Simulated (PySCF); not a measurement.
C₄H₅N₂O (doublet state).
Z-matrix (Å and degrees, GFN2-xTB geometry), rows numbered from 1:
```
O 
C   1  1.3514
C   2  1.3779  1  120.72
N   3  1.3482  2  123.51  1    -0.02
C   4  1.3418  3  105.96  2  -179.96
C   5  1.3738  4  111.08  3    -0.01
N   6  1.3674  5  106.10  4    -0.01
H   1  0.9709  2  106.74  3    -0.02
H   2  1.0756  1  114.98  3  -179.95
H   5  1.0720  4  120.90  3   179.95
H   6  1.0701  5  131.51  4   179.99
H   7  1.0046  3  126.51  2     0.13
```

The hyperfine couplings belong to this conformer and change with its torsions.

Identity: `O[CH]c1ncc[nH]1` [radical].

Computed with UKS B3LYP, pcH-1 on C H N O, non-relativistic, mean-field spin-orbit, GIAO in PySCF 2.14.0. One conformer (not necessarily the lowest) at the GFN2-xTB geometry, without solvent, vibrations or thermal averaging. The geometry wasn't refined by DFT: couplings that depend on bond lengths, twists or pyramidal angles can differ widely from those at the functional's own minimum. Stability of the SCF solution: not tested.

Question: Where do the isotropic ENDOR lines of N4, N7, H9, H11, H12, H8 and H10 fall at 3341.8 mT, to first order?

Answer: ν± = |νn ± a/2|, one line for each electron-spin manifold; νn = |g_N| × 7.62259 MHz/T × B.

```
nuclei  isotope     g_N  νn (MHz)  a_iso (MHz)  lower line (MHz)  upper line (MHz)
    N4      14N  0.4038     10.29         9.23              5.67             14.90
    N7      14N  0.4038     10.29         5.20              7.68             12.89
    H9       1H  5.5857    142.29       -44.56            120.00            164.57
   H11       1H  5.5857    142.29       -14.17            135.20            149.37
   H12       1H  5.5857    142.29       -10.07            137.25            147.32
    H8       1H  5.5857    142.29       -10.03            137.27            147.30
   H10       1H  5.5857    142.29         0.88            141.85            142.72
```

Question: Which pairs are centred on the nuclear Larmor frequency, and which on half the coupling?

Answer: Centred on νn, since |a| < 2νn: N4, N7, H9, H11, H12, H8 and H10. No pair has |a| > 2νn.

Question: At what field would the lower line of H12 fall to zero frequency?

Answer: Where νn = |a|/2, that is B = 5.04 MHz/(5.5857 × 7.62259 MHz/T) = 118 mT, as far as first order holds there.

The Mulliken spin populations are largest on C2 (+0.61), N4 (+0.22), C6 (+0.19) and C3 (-0.14). Three atoms exceed +0.15. The positive populations add up to 1.24 and the negative ones to -0.24, together 2S = 1. The angles at C2 add up to 360.0°, so it is planar; its axial dipolar tensor and the negative coupling of its proton fit spin in a p orbital normal to that plane.

The run took 32 s (grids of density and orbitals included) on one thread of an Arm Neoverse V2, on a shared host, and the process peaked at 0.88 GiB of memory.
